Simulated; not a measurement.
Relaxation of CH(OH) (start shape: linear). Method: frozen-core CCSD(T)/def2-TZVP, restricted.

Input:
```yaml
crystal:
  periodic: [false, false, false]
  atoms:
    - { symbol: C, position_ang: [-0.2198, 0.0, 0.5315] }
    - { symbol: H, position_ang: [-0.2198, 0.0, 1.5689] }
    - { symbol: O, position_ang: [-0.2198, 0.0, -0.8452] }
    - { symbol: H, position_ang: [0.6593, 0.0, -1.2552] }
basis:
  gaussian: { orbitals: def2-TZVP }
correlation:
  method: ccsd_t
scf:
  omitted_lower_state_checks: [cluster_reference, increment]
magnetization:
  spin_polarized: false
relax:
  f_tol: 0.004
  max_steps: 150
  escape_saddle: false
```

Output:

```
[...]
perturbative tasks: 330 of 660
perturbative tasks: 363 of 660
perturbative tasks: 396 of 660
perturbative tasks: 429 of 660
perturbative tasks: 462 of 660
perturbative tasks: 495 of 660
perturbative tasks: 528 of 660
perturbative tasks: 561 of 660
perturbative tasks: 594 of 660
perturbative tasks: 627 of 660
perturbative correction -0.41658887 eV, -0.0153093587 hartree
the calculation of the forces begins
relax step   9: F+E_penalty+E_count = -3108.62207086 eV  Δ(F+E_penalty+E_count) = -3.170e-3 eV  max|allowed force component| = 5.406e-1 eV/Å  Δτ_max = 0.0383 Å  (31 SCF iters, accepted)
these checks for a lower state are left out or cut short: starts, cluster_reference, orbital_swaps, neighbouring_geometries, increment
integrals: 0.04 GiB planned
550 factors; integrals over basis functions are off by at most 1.0e-3 eV
mean field: 0.09 GiB planned
mean field evaluation 128: about -3097.4769 eV, gradient 6.7e-3 eV
mean field -3097.47637216 eV, -113.8301571320 hartree, gradient 8.7e-6 eV, S^2 0.000000; 0 other end points of the search recorded, 0 dependent functions left out; unrestricted orbitals would lower it
2 core orbitals not correlated
reference -3097.47637216 eV, -113.8301571320 hartree; 6, 6 occupied and 66, 66 virtual orbitals, 550 factors
densities: 0.22 GiB planned
second order -10.22174758 eV of doubles, -0.00000000 eV of singles
coupled cluster: 0.16 GiB planned
cycle   1  -10.35425098 eV  change   -1.3e-1 eV  update   8.2e-2  0.15 s
cycle   2  -10.65790830 eV  change   -3.0e-1 eV  update   2.8e-2  0.15 s
cycle   3  -10.75438334 eV  change   -9.6e-2 eV  update   1.8e-2  0.13 s
cycle   4  -10.73987946 eV  change    1.5e-2 eV  update   5.2e-3  0.12 s
cycle   5  -10.74178728 eV  change   -1.9e-3 eV  update   2.1e-3  0.13 s
cycle   6  -10.74150030 eV  change    2.9e-4 eV  update   5.7e-4  0.14 s
cycle   7  -10.74130578 eV  change    1.9e-4 eV  update   1.7e-4  0.13 s
cycle   8  -10.74136867 eV  change   -6.3e-5 eV  update   7.9e-5  0.12 s
cycle   9  -10.74136770 eV  change    9.8e-7 eV  update   2.8e-5  0.10 s
cycle  10  -10.74135904 eV  change    8.7e-6 eV  update   1.2e-5  0.11 s
cycle  11  -10.74137088 eV  change   -1.2e-5 eV  update   4.1e-6  0.11 s
cycle  12  -10.74136907 eV  change    1.8e-6 eV  update   1.4e-6  0.12 s
perturbative tasks: 0 of 660
perturbative tasks: 33 of 660
perturbative tasks: 66 of 660
perturbative tasks: 99 of 660
perturbative tasks: 132 of 660
perturbative tasks: 165 of 660
perturbative tasks: 198 of 660
perturbative tasks: 231 of 660
perturbative tasks: 264 of 660
perturbative tasks: 297 of 660
perturbative tasks: 330 of 660
perturbative tasks: 363 of 660
perturbative tasks: 396 of 660
perturbative tasks: 429 of 660
perturbative tasks: 462 of 660
perturbative tasks: 495 of 660
perturbative tasks: 528 of 660
perturbative tasks: 561 of 660
perturbative tasks: 594 of 660
perturbative tasks: 627 of 660
perturbative correction -0.41531576 eV, -0.0152625725 hartree
the calculation of the forces begins
relax step  10: F+E_penalty+E_count = -3108.63305699 eV  Δ(F+E_penalty+E_count) = -1.099e-2 eV  max|allowed force component| = 2.095e-2 eV/Å  Δτ_max = 0.0185 Å  (33 SCF iters, accepted)
these checks for a lower state are left out or cut short: starts, cluster_reference, orbital_swaps, neighbouring_geometries, increment
integrals: 0.04 GiB planned
550 factors; integrals over basis functions are off by at most 1.0e-3 eV
mean field: 0.09 GiB planned
mean field -3097.47598704 eV, -113.8301429790 hartree, gradient 6.0e-6 eV, S^2 0.000000; 0 other end points of the search recorded, 0 dependent functions left out; unrestricted orbitals would lower it
2 core orbitals not correlated
reference -3097.47598704 eV, -113.8301429790 hartree; 6, 6 occupied and 66, 66 virtual orbitals, 550 factors
densities: 0.22 GiB planned
second order -10.22224217 eV of doubles, -0.00000000 eV of singles
coupled cluster: 0.16 GiB planned
cycle   1  -10.35463668 eV  change   -1.3e-1 eV  update   8.2e-2  0.15 s
cycle   2  -10.65831941 eV  change   -3.0e-1 eV  update   2.8e-2  0.14 s
cycle   3  -10.75476615 eV  change   -9.6e-2 eV  update   1.8e-2  0.15 s
cycle   4  -10.74026284 eV  change    1.5e-2 eV  update   5.2e-3  0.15 s
cycle   5  -10.74217004 eV  change   -1.9e-3 eV  update   2.1e-3  0.14 s
cycle   6  -10.74188120 eV  change    2.9e-4 eV  update   5.7e-4  0.14 s
cycle   7  -10.74168697 eV  change    1.9e-4 eV  update   1.7e-4  0.12 s
cycle   8  -10.74174991 eV  change   -6.3e-5 eV  update   7.9e-5  0.13 s
cycle   9  -10.74174856 eV  change    1.3e-6 eV  update   2.8e-5  0.15 s
cycle  10  -10.74174028 eV  change    8.3e-6 eV  update   1.2e-5  0.16 s
cycle  11  -10.74175218 eV  change   -1.2e-5 eV  update   4.1e-6  0.12 s
cycle  12  -10.74175044 eV  change    1.7e-6 eV  update   1.4e-6  0.13 s
perturbative tasks: 0 of 660
perturbative tasks: 33 of 660
perturbative tasks: 66 of 660
perturbative tasks: 99 of 660
perturbative tasks: 132 of 660
perturbative tasks: 165 of 660
perturbative tasks: 198 of 660
perturbative tasks: 231 of 660
perturbative tasks: 264 of 660
perturbative tasks: 297 of 660
perturbative tasks: 330 of 660
perturbative tasks: 363 of 660
perturbative tasks: 396 of 660
perturbative tasks: 429 of 660
perturbative tasks: 462 of 660
perturbative tasks: 495 of 660
perturbative tasks: 528 of 660
perturbative tasks: 561 of 660
perturbative tasks: 594 of 660
perturbative tasks: 627 of 660
perturbative correction -0.41533041 eV, -0.0152631112 hartree
the calculation of the forces begins
relax step  11: F+E_penalty+E_count = -3108.63306789 eV  Δ(F+E_penalty+E_count) = -1.091e-5 eV  max|allowed force component| = 1.861e-3 eV/Å  Δτ_max = 0.0010 Å  (26 SCF iters, accepted)
these checks for a lower state are left out or cut short: cluster_reference, increment
integrals: 0.04 GiB planned
550 factors; integrals over basis functions are off by at most 1.0e-3 eV
mean field: 0.09 GiB planned
mean field -3097.47598704 eV, -113.8301429790 hartree, gradient 6.0e-6 eV, S^2 0.000000; 1 other end points of the search recorded, 0 dependent functions left out; unrestricted orbitals would lower it
2 core orbitals not correlated
reference -3097.47598704 eV, -113.8301429790 hartree; 6, 6 occupied and 66, 66 virtual orbitals, 550 factors
densities: 0.22 GiB planned
second order -10.22224217 eV of doubles, -0.00000000 eV of singles
coupled cluster: 0.16 GiB planned
cycle   1  -10.35463668 eV  change   -1.3e-1 eV  update   8.2e-2  0.13 s
cycle   2  -10.65831941 eV  change   -3.0e-1 eV  update   2.8e-2  0.11 s
cycle   3  -10.75476615 eV  change   -9.6e-2 eV  update   1.8e-2  0.12 s
cycle   4  -10.74026284 eV  change    1.5e-2 eV  update   5.2e-3  0.12 s
cycle   5  -10.74217004 eV  change   -1.9e-3 eV  update   2.1e-3  0.13 s
cycle   6  -10.74188121 eV  change    2.9e-4 eV  update   5.7e-4  0.13 s
cycle   7  -10.74168697 eV  change    1.9e-4 eV  update   1.7e-4  0.12 s
cycle   8  -10.74174992 eV  change   -6.3e-5 eV  update   7.9e-5  0.11 s
cycle   9  -10.74174851 eV  change    1.4e-6 eV  update   2.8e-5  0.14 s
cycle  10  -10.74174032 eV  change    8.2e-6 eV  update   1.2e-5  0.12 s
cycle  11  -10.74175217 eV  change   -1.2e-5 eV  update   4.1e-6  0.14 s
cycle  12  -10.74175045 eV  change    1.7e-6 eV  update   1.4e-6  0.13 s
perturbative tasks: 0 of 660
perturbative tasks: 33 of 660
perturbative tasks: 66 of 660
perturbative tasks: 99 of 660
perturbative tasks: 132 of 660
perturbative tasks: 165 of 660
perturbative tasks: 198 of 660
perturbative tasks: 231 of 660
perturbative tasks: 264 of 660
perturbative tasks: 297 of 660
perturbative tasks: 330 of 660
perturbative tasks: 363 of 660
perturbative tasks: 396 of 660
perturbative tasks: 429 of 660
perturbative tasks: 462 of 660
perturbative tasks: 495 of 660
perturbative tasks: 528 of 660
perturbative tasks: 561 of 660
perturbative tasks: 594 of 660
perturbative tasks: 627 of 660
perturbative correction -0.41533042 eV, -0.0152631114 hartree
the calculation of the forces begins
Total energy: -3108.63306791 eV, -114.2401581384 hartree
Atom 0 at    -0.704967    -0.000000     0.449327 Å, force    -0.000386    -0.000000     0.001158 eV/Å
Atom 1 at     0.175905     0.000000     1.145802 Å, force    -0.000096     0.000000     0.000432 eV/Å
Atom 2 at    -0.222821     0.000000    -0.773771 Å, force    -0.001379    -0.000000    -0.001223 eV/Å
Atom 3 at     0.751784    -0.000000    -0.821359 Å, force     0.001861     0.000000    -0.000367 eV/Å
Dipole moment:     0.709250    -0.000000    -0.089112 e Å
Checks for a lower state left out: cluster_reference, increment
```

Vibrations at the relaxed geometry, end of the output:

```
perturbative tasks: 231 of 660
perturbative tasks: 264 of 660
perturbative tasks: 297 of 660
perturbative tasks: 330 of 660
perturbative tasks: 363 of 660
perturbative tasks: 396 of 660
perturbative tasks: 429 of 660
perturbative tasks: 462 of 660
perturbative tasks: 495 of 660
perturbative tasks: 528 of 660
perturbative tasks: 561 of 660
perturbative tasks: 594 of 660
perturbative tasks: 627 of 660
perturbative correction -0.41534648 eV, -0.0152637017 hartree
the calculation of the forces begins
Total energy: -3108.63306645 eV, -114.2401580850 hartree
Atom 0 at    -0.704967     0.000000     0.449327 Å, force    -0.000379     0.000000     0.001157 eV/Å
Atom 1 at     0.175904     0.000000     1.145802 Å, force    -0.000099    -0.000000     0.000435 eV/Å
Atom 2 at    -0.222821     0.000000    -0.773771 Å, force    -0.001379    -0.000000    -0.001226 eV/Å
Atom 3 at     0.751784     0.000000    -0.821359 Å, force     0.001858     0.000000    -0.000366 eV/Å
Dipole moment:     0.709250    -0.000000    -0.089112 e Å
Vibrations: 1007.43 1227.03 1327.14 1479.54 2767.77 3594.60 cm⁻¹, zero-point energy 0.706927 eV
Checks for a lower state left out: cluster_reference, increment
```

Outcome: the intended bonds are there, in a shape that is bent, 107°; minimum. The log notes that the restricted HF determinant, a minimum among restricted ones, is lowered by spin polarisation, as is common in HF with low-lying triplets, stretched bonds or diradicals. Another start of this set ends 5.11 kcal/mol lower at this level (bent, 102°; that end against this one: another conformation, H–C–O–H torsions 180° against 0°; Cs). Bonds are judged by distance (1.2 times the sum of covalent radii, 1.32 for bridging hydrogen, 1.5 where pieces are held stiffly; atoms across a flat four-ring of two O, N, S or halogen bridges, and doubly bridged s-block atoms, are not joined).
